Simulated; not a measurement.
Values are calculated unless marked as measured or tabulated.
Correlation energies from several functionals, in hartree. Species: P4+ [Ne] 3s1; S+ [Ne] 3s2 3p3; No2+ [Rn] 5f14; Hg [Hg]; Pd13+ [Ar] 3d10 4s2 4p3. Level of theory: non-relativistic Kohn-Sham, PBE, spin-polarised, spherical densities, point nucleus (a radial shooting solver on a logarithmic mesh with Libxc functionals). Every spin shell is full or empty, so the densities are truly spherical. Functionals are evaluated on that one density, not self-consistently.

| functional | P4+ | S+ | No2+ | Hg | Pd13+ |
|---|---|---|---|---|---|
| PW92 | -0.93642 | -1.1567 | -10.912 | -8.3220 | -3.4494 |
| VWN5 | -0.94122 | -1.1627 | -10.955 | -8.3557 | -3.4647 |
| PZ | -0.93355 | -1.1512 | -10.926 | -8.3288 | -3.4457 |
| Wigner | -0.55047 | -0.69807 | -5.4573 | -4.3261 | -1.7332 |
| Chachiyo | -0.92096 | -1.1333 | -10.803 | -8.2303 | -3.4065 |
| PBE | -0.40708 | -0.54127 | -6.5833 | -4.9026 | -1.7498 |
| P86 | -0.46394 | -0.61486 | -7.3593 | -5.5101 | -2.0335 |
| PW91 | -0.45515 | -0.59624 | -7.0393 | -5.2576 | -1.9313 |
| TPSS | -0.40857 | -0.54702 | -6.5795 | -4.9011 | -1.7533 |
| SCAN | -0.40549 | -0.53955 | -6.6441 | -4.9442 | -1.7588 |
| B95 | -0.49680 | -0.62982 | -8.2393 | -6.0735 | -2.2514 |

Cost: 5 timed runs behind this needed 0.1 to 0.31 s of wall time each (median 0.16 s), on one thread (processor not recorded).
